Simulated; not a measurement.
Reactions of C₃H₇ClSi (`C=C(Cl)[SiH2]C`).

Isolated molecules relaxed with PBE0-D4/def2-TZVP; ΔE leaves out vibrations. CCSD(T)/CBS adds triple-zeta CCSD(T) − MP2 to the extrapolated MP2 energy (def2 sets, frozen cores). This one scheme is used for every species. DFT in def2-TZVPP. Elements past krypton have def2 core potentials. For In outer-core shells are correlated without core-valence functions, which leaves a few kJ/mol of doubt a bond. Each species was taken in one conformer, which may not be the lowest. Close contacts that the SMILES don't draw, and that count in the energies: Al···Cl 2.59 Å in `C=C(Cl)[SiH2][AlH2]`.

```json
{"reaction": "`C=C(Cl)[SiH2]C` + `S[SiH2]Cl` → `C[SiH2]S[SiH2]Cl` + `C=CCl`", "PBE-D4 (kJ/mol)": "-62", "MP2/CBS(def2) (kJ/mol)": "-65", "CCSD(T)/CBS(def2) (kJ/mol)": "-61"}
{"reaction": "`C=C(Cl)[SiH2]C` + BH₃ → `BC(=C)[SiH2]C` + HCl", "PBE-D4 (kJ/mol)": "-76", "MP2/CBS(def2) (kJ/mol)": "-77", "CCSD(T)/CBS(def2) (kJ/mol)": "-79"}
{"reaction": "`C=C(Cl)[SiH2]C` → `C[C@H]1[SiH2][C@@H]1Cl`", "PBE-D4 (kJ/mol)": "82", "MP2/CBS(def2) (kJ/mol)": "88", "CCSD(T)/CBS(def2) (kJ/mol)": "95"}
{"reaction": "`C=C(Cl)[SiH2]C` + CH₃OH → `CO[SiH2]C` + `C=CCl`", "PBE-D4 (kJ/mol)": "-76", "MP2/CBS(def2) (kJ/mol)": "-84", "CCSD(T)/CBS(def2) (kJ/mol)": "-84"}
{"reaction": "`C=C(Cl)[SiH2]C` + `N[SiH3]` → `C[SiH2]N[SiH3]` + `C=CCl`", "PBE-D4 (kJ/mol)": "-45", "MP2/CBS(def2) (kJ/mol)": "-51", "CCSD(T)/CBS(def2) (kJ/mol)": "-52"}
{"reaction": "`C=C(Cl)[SiH2]C` + `C[O][In]([SH])[Cl]` → `C=C(Cl)[SiH2]S` + `C[O][In]([CH3])[Cl]`", "PBE-D4 (kJ/mol)": "31", "MP2/CBS(def2) (kJ/mol)": "29", "CCSD(T)/CBS(def2) (kJ/mol)": "33"}
{"reaction": "`C=C(Cl)[SiH2]C` → `C=C(C)Cl` + `[SiH2]`", "PBE-D4 (kJ/mol)": "267", "MP2/CBS(def2) (kJ/mol)": "287", "CCSD(T)/CBS(def2) (kJ/mol)": "266"}
{"reaction": "`C=C(Cl)[SiH2]C` + `[AlH3]` → `C=C(Cl)[SiH2][AlH2]` + CH₄", "PBE-D4 (kJ/mol)": "-40", "MP2/CBS(def2) (kJ/mol)": "-17", "CCSD(T)/CBS(def2) (kJ/mol)": "-22"}
{"reaction": "`C=C(Cl)[SiH2]C` + `FC1=C[SiH2]1` → `C[SiH2]C1=C[SiH2]1` + `C=C(F)Cl`", "PBE-D4 (kJ/mol)": "-18", "MP2/CBS(def2) (kJ/mol)": "-19", "CCSD(T)/CBS(def2) (kJ/mol)": "-19"}
{"reaction": "`C=C(Cl)[SiH2]C` + SiH₄ → `C=C([SiH3])[SiH2]C` + HCl", "PBE-D4 (kJ/mol)": "-45", "MP2/CBS(def2) (kJ/mol)": "-54", "CCSD(T)/CBS(def2) (kJ/mol)": "-53"}
```

Largest T1 diagnostic: 0.015, for `C[O][In]([SH])[Cl]`.

Wall-clock times of runs on species here (2 to 15 atoms): PBE-D4/def2-TZVPP single point (25 runs), 0.25 to 4.6 s each; PBE0-D4/def2-TZVPP single point (25 runs), 0.2 to 6.5 s each; PBE0-D4/def2-TZVP relaxation (25 runs), 0.65 s to 2.4 min each; CCSD(T)/def2-TZVPP single point (25 runs), 0.25 s to 17 min each; PBE0-D4/def2-TZVP vibrational analysis (22 runs), 0.9 s to 11 min each. They ran on 2 to 4 threads of various AMD EPYC, Arm Neoverse and Intel Xeon processors (where recorded). Some hosts were shared, and the program was a development build.
